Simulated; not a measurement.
Results at the PBE0-D4/def2-TZVP geometry: HOMO–LUMO gap (ωB97M-V/def2-TZVPP) 9.25 eV; HOMO energy (ωB97M-V/def2-TZVPP) -8.80 eV; HOMO energy (PBE0/def2-TZVPP) -6.76 eV.

Each molecule was computed in one conformer, which needn't be the lowest.

Task: Which molecule gave them?
A. `CS[Si]O`
B. `O[Si]Br`
C. `CS[Si]Cl`
D. `O[SiH2]C=S`

Result: A. The others give `O[Si]Br`: 9.44, -9.59, -7.54; `CS[Si]Cl`: 8.90, -9.18, -7.13; `O[SiH2]C=S`: 8.25, -9.06, -6.89.

Wall-clock times of runs on species here: PBE0-D4/def2-TZVP vibrational analysis (3 runs), 1.7 to 2.8 min each. They ran on 2 threads of AMD EPYC 7R13 or Arm Neoverse V1 (where recorded). Some shared hosts; development build.
